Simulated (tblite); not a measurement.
Species: C4H10B2Cl3N.
Numbering: `[CH3:1][BH:2][C@@H:3]([B:4]([CH3:5])[NH2:6])[C:7]([Cl:8])([Cl:9])[Cl:10]` (hydrogens: H11, H12, H13 on C1; H14 on B2; H15 on C3; H16, H17, H18 on C5; H19, H20 on N6)

Computed with GFN2-xTB (tblite), gas phase: L-BFGS steps from a force-field or distance-geometry start until the largest atomic force falls under 0.01 eV/Å.

Step 57: E = -890.4293 eV
```
atom  x, y, z in Å  |  force x, y, z in eV/Å
C1      2.0851   -1.3610    0.5242    0.020  -0.011  -0.021
B2      1.6003    0.1340    0.5801   -0.025  -0.042  -0.002
C3      0.4133    0.5623   -0.3708   -0.033  -0.009  -0.007
B4     -0.9508   -0.2669   -0.0187   -0.035  -0.009  -0.030
C5     -1.9367   -0.7582   -1.1600    0.002   0.004  -0.011
N6     -1.2528   -0.5246    1.3012   -0.017  -0.010  -0.010
C7      0.1269    2.0460   -0.3906   -0.046   0.007   0.035
Cl8    -0.3852    2.6489    1.2022    0.027  -0.023  -0.024
Cl9    -1.1785    2.4611   -1.5426    0.034   0.009   0.001
Cl10    1.5641    2.9911   -0.8847    0.007   0.003  -0.004
H11     1.2713   -2.0344    0.7936    0.014   0.027   0.019
H12     2.9250   -1.5783    1.1787   -0.010  -0.005  -0.006
H13     2.3697   -1.6541   -0.4850    0.020   0.019  -0.015
H14     2.0747    0.8923    1.3366   -0.023  -0.014   0.016
H15     0.6718    0.2913   -1.3992    0.007   0.022  -0.012
H16    -2.2986   -1.7712   -0.9910    0.023   0.019   0.017
H17    -1.5041   -0.7244   -2.1558    0.008  -0.017   0.011
H18    -2.8180   -0.1177   -1.1829    0.011  -0.016   0.001
H19    -2.0854   -1.0167    1.5838    0.020   0.032   0.022
H20    -0.6973   -0.2090    2.0779   -0.004   0.015   0.020
```

Step 58: E = -890.4301 eV
```
atom  x, y, z in Å  |  force x, y, z in eV/Å
C1      2.0877   -1.3621    0.5196    0.021  -0.015  -0.012
B2      1.5982    0.1318    0.5792   -0.010  -0.055   0.013
C3      0.4124    0.5635   -0.3706   -0.026  -0.022   0.000
B4     -0.9510   -0.2664   -0.0172   -0.050  -0.010  -0.044
C5     -1.9347   -0.7609   -1.1600    0.003   0.012   0.003
N6     -1.2571   -0.5192    1.3028   -0.008  -0.012  -0.021
C7      0.1277    2.0476   -0.3888   -0.068   0.002   0.016
Cl8    -0.3882    2.6509    1.2028    0.034  -0.028  -0.040
Cl9    -1.1774    2.4610   -1.5452    0.055   0.011   0.021
Cl10    1.5660    2.9917   -0.8815   -0.004  -0.001   0.001
H11     1.2778   -2.0396    0.7903    0.002   0.033   0.011
H12     2.9279   -1.5789    1.1746   -0.011   0.007  -0.020
H13     2.3726   -1.6533   -0.4901    0.019   0.021  -0.008
H14     2.0690    0.8872    1.3408   -0.020  -0.009   0.019
H15     0.6698    0.2920   -1.3991    0.005   0.028  -0.015
H16    -2.2970   -1.7737   -0.9883    0.025   0.031   0.009
H17    -1.5014   -0.7288   -2.1561   -0.003  -0.017   0.033
H18    -2.8155   -0.1191   -1.1824    0.017  -0.029  -0.011
H19    -2.0912   -1.0077    1.5865    0.015   0.024   0.014
H20    -0.7009   -0.2055    2.0796    0.003   0.028   0.029
```

Step 59: E = -890.4312 eV
```
atom  x, y, z in Å  |  force x, y, z in eV/Å
C1      2.0919   -1.3640    0.5126    0.016  -0.014   0.001
B2      1.5942    0.1276    0.5785    0.010  -0.053   0.029
C3      0.4105    0.5649   -0.3706   -0.007  -0.035   0.007
B4     -0.9522   -0.2654   -0.0157   -0.050  -0.008  -0.041
C5     -1.9318   -0.7650   -1.1599    0.003   0.018   0.021
N6     -1.2630   -0.5108    1.3049    0.016  -0.007  -0.029
C7      0.1282    2.0498   -0.3860   -0.073  -0.011  -0.014
Cl8    -0.3917    2.6535    1.2026    0.036  -0.028  -0.038
Cl9    -1.1748    2.4610   -1.5480    0.068   0.020   0.036
Cl10    1.5689    2.9930   -0.8767   -0.021  -0.011   0.007
H11     1.2867   -2.0461    0.7854   -0.015   0.032  -0.002
H12     2.9323   -1.5796    1.1681   -0.001   0.022  -0.029
H13     2.3777   -1.6528   -0.4975    0.014   0.023  -0.006
H14     2.0590    0.8786    1.3482   -0.021  -0.008   0.020
H15     0.6667    0.2946   -1.3995    0.001   0.031  -0.017
H16    -2.2940   -1.7770   -0.9838    0.021   0.034   0.000
H17    -1.4975   -0.7359   -2.1562   -0.012  -0.015   0.051
H18    -2.8118   -0.1219   -1.1821    0.011  -0.038  -0.028
H19    -2.0986   -0.9948    1.5907    0.001   0.010   0.006
H20    -0.7059   -0.1992    2.0818    0.004   0.039   0.024
```

**Question.** Estimate the geometry and energy of step 60. (The exact step hangs on the optimiser's Hessian estimate; all steps are aligned on step 59, rigid shifts and turns removed.)

**Answer.** E = -890.4324 eV, largest force 0.078 eV/Å
```
atom  x, y, z in Å  |  force x, y, z in eV/Å
C1      2.0969   -1.3663    0.5040    0.007  -0.010   0.012
B2      1.5892    0.1218    0.5784    0.027  -0.032   0.036
C3      0.4080    0.5661   -0.3703    0.017  -0.040   0.009
B4     -0.9546   -0.2637   -0.0145   -0.026  -0.003  -0.019
C5     -1.9285   -0.7695   -1.1594   -0.001   0.018   0.035
N6     -1.2694   -0.5007    1.3071    0.026  -0.010  -0.019
C7      0.1278    2.0518   -0.3829   -0.053  -0.032  -0.041
Cl8    -0.3951    2.6562    1.2014    0.030  -0.021  -0.013
Cl9    -1.1707    2.4607   -1.5503    0.063   0.033   0.032
Cl10    1.5723    2.9944   -0.8706   -0.037  -0.023   0.011
H11     1.2963   -2.0524    0.7789   -0.032   0.021  -0.014
H12     2.9374   -1.5801    1.1594    0.015   0.032  -0.025
H13     2.3846   -1.6525   -0.5061    0.003   0.024  -0.011
H14     2.0464    0.8678    1.3579   -0.023  -0.010   0.021
H15     0.6630    0.2988   -1.4003   -0.001   0.026  -0.016
H16    -2.2896   -1.7806   -0.9780    0.010   0.023  -0.006
H17    -1.4932   -0.7449   -2.1553   -0.012  -0.010   0.056
H18    -2.8075   -0.1261   -1.1826   -0.009  -0.037  -0.046
H19    -2.1072   -0.9795    1.5954    0.003   0.005  -0.005
H20    -0.7112   -0.1907    2.0844   -0.005   0.047   0.003
```

The energy changes by -0.0012 eV. The first-order estimate −F·Δx gives -0.0017 eV and the mean of the old and new forces, exact on a quadratic surface, -0.0012 eV. The step makes an angle of 79° with the force vector and moves no atom by more than 0.019 Å.

What follows is the cost of the whole relaxation. Time: 2.0 s. Hardware: an Arm Neoverse V2 with one thread, no GPU, shared host with 192 logical CPUs at a one-minute load of 68.
